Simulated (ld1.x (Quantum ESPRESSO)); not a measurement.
# Mo TM: all-electron and pseudo phase curves

Mo, norm-conserving Troullier–Martins (Kleinman–Bylander form), made with ld1.x (Quantum ESPRESSO) 7.5 (PBE, scalar-relativistic). Core [Ar] 3d10, reference 4s2 4p6 4d4 5s0 5p0 (charge +2). Waves: 4s (bound): rc 1.40 bohr; 4p (bound): rc 1.30 bohr; 4d (bound): rc 2.25 bohr; 4f channel at -0.2 Ry: rc 1.95 bohr. Local part: all-electron potential smoothed inside 1.50 bohr (lloc = -1). Core correction: Bessel-smoothed model core inside 0.60 bohr.

The phase is arctan(r·u′/u) with u = r·R(r), unwrapped; energies in Ry, scanned from -8 to 5 Ry. A pole is an energy at which the radial function vanishes at the test radius. The pseudo phase is shifted by a multiple of π to meet the all-electron one at the reference energy, and phase errors are pseudo minus all-electron; the curves can meet again beyond the range given. Levels narrower than the energy grid can be missing from the lists of poles.

```json
{"channel": "s", "radius (bohr)": "2.44", "reference energy (Ry)": "-6.08", "poles, all-electron": "-6.01, 2.37", "poles, pseudo": "-6.01, 1.99", "unbroken range about the reference energy with phases within 0.05 rad": "below -1.4", "phase error 1 Ry above the reference energy (rad)": "-0.000"}
{"channel": "p", "radius (bohr)": "2.44", "reference energy (Ry)": "-4.17", "poles, all-electron": "-4.01, 3.76", "poles, pseudo": "-4.01, 3.65", "unbroken range about the reference energy with phases within 0.05 rad": "the whole range", "phase error 1 Ry above the reference energy (rad)": "-0.000"}
{"channel": "d", "radius (bohr)": "2.44", "reference energy (Ry)": "-1.53", "poles, all-electron": "-0.91", "poles, pseudo": "-0.91", "unbroken range about the reference energy with phases within 0.05 rad": "below 1.7", "phase error 1 Ry above the reference energy (rad)": "+0.001"}
{"channel": "f", "radius (bohr)": "2.44", "reference energy (Ry)": "-0.20", "poles, all-electron": "2.28", "poles, pseudo": "2.32", "unbroken range about the reference energy with phases within 0.05 rad": "below 3.9", "phase error 1 Ry above the reference energy (rad)": "+0.004"}
```

Phases in the d channel:

| E (Ry) | all-electron | pseudo |
| --- | --- | --- |
| -8.00 | 1.412 | 1.412 |
| -7.76 | 1.409 | 1.409 |
| -7.52 | 1.406 | 1.406 |
| -7.28 | 1.403 | 1.403 |
| -7.04 | 1.399 | 1.399 |
| -6.80 | 1.395 | 1.395 |
| -6.56 | 1.391 | 1.391 |
| -6.32 | 1.386 | 1.387 |
| -6.08 | 1.382 | 1.382 |
| -5.84 | 1.376 | 1.376 |
| -5.60 | 1.371 | 1.371 |
| -5.36 | 1.364 | 1.364 |
| -5.12 | 1.357 | 1.357 |
| -4.88 | 1.349 | 1.349 |
| -4.64 | 1.341 | 1.341 |
| -4.40 | 1.331 | 1.331 |
| -4.16 | 1.319 | 1.319 |
| -3.92 | 1.305 | 1.305 |
| -3.68 | 1.289 | 1.289 |
| -3.44 | 1.269 | 1.269 |
| -3.20 | 1.243 | 1.243 |
| -2.96 | 1.208 | 1.209 |
| -2.72 | 1.159 | 1.160 |
| -2.48 | 1.083 | 1.083 |
| -2.24 | 0.945 | 0.945 |
| -2.00 | 0.628 | 0.629 |
| -1.76 | -0.207 | -0.207 |
| -1.52 | -1.052 | -1.052 |
| -1.28 | -1.376 | -1.375 |
| -1.04 | -1.520 | -1.520 |
| -0.80 | -1.604 | -1.604 |
| -0.56 | -1.663 | -1.662 |
| -0.32 | -1.710 | -1.709 |
| -0.08 | -1.752 | -1.751 |
| 0.16 | -1.794 | -1.792 |
| 0.40 | -1.838 | -1.835 |
| 0.64 | -1.889 | -1.884 |
| 0.88 | -1.951 | -1.943 |
| 1.12 | -2.031 | -2.019 |
| 1.36 | -2.143 | -2.123 |
| 1.60 | -2.312 | -2.276 |
| 1.84 | -2.578 | -2.513 |
| 2.08 | -2.985 | -2.879 |
| 2.32 | -3.467 | -3.346 |
| 2.56 | -3.854 | -3.758 |
| 2.80 | -4.103 | -4.036 |
| 3.04 | -4.259 | -4.211 |
| 3.28 | -4.363 | -4.327 |
| 3.52 | -4.436 | -4.407 |
| 3.76 | -4.490 | -4.466 |
| 4.00 | -4.532 | -4.511 |
| 4.24 | -4.565 | -4.546 |
| 4.48 | -4.593 | -4.575 |
| 4.72 | -4.616 | -4.600 |
| 4.96 | -4.636 | -4.621 |

The run behind this took 1.2 s on one thread (processor not recorded).
